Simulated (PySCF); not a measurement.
PySCF was given this input:
```python
from pyscf import gto, scf, dft

mol = gto.Mole()
mol.atom = '''
    O     1.143156    0.434993    0.087631
    C    -0.100416    0.440010   -0.020638
    H    -0.533127    1.444352   -0.085441
    C    -0.972920   -0.700211   -0.065652
    H    -0.464027   -1.661097    0.004600
    H    -1.731427   -0.612092    0.723261
    H    -1.583570   -0.658104   -0.977143
    H     1.606918   -0.431794    0.151412
'''
mol.basis = 'def2-sv(p)'
mol.charge = 1
mol.spin = 0
mol.verbose = 3
mol.build()

mf = dft.RKS(mol)
mf.xc = 'revpbe'
mf.kernel()
mf.analyze()
```

Question: Give the total energy at the level REVPBE/def2-SV(P) in PySCF.

Answer: -153.958461 Ha

Question: Estimate the HOMO energy that REVPBE/def2-SV(P) returns for this input.

Answer: -15.66 eV

Question: Give the number of basis functions at the level REVPBE/def2-SV(P).

Answer: 52

Question: Estimate the HOMO-LUMO gap that REVPBE/def2-SV(P) returns for this input.

Answer: 5.89 eV

Question: Predict the nuclear repulsion energy from REVPBE/def2-SV(P).

Answer: 77.5976 Eh
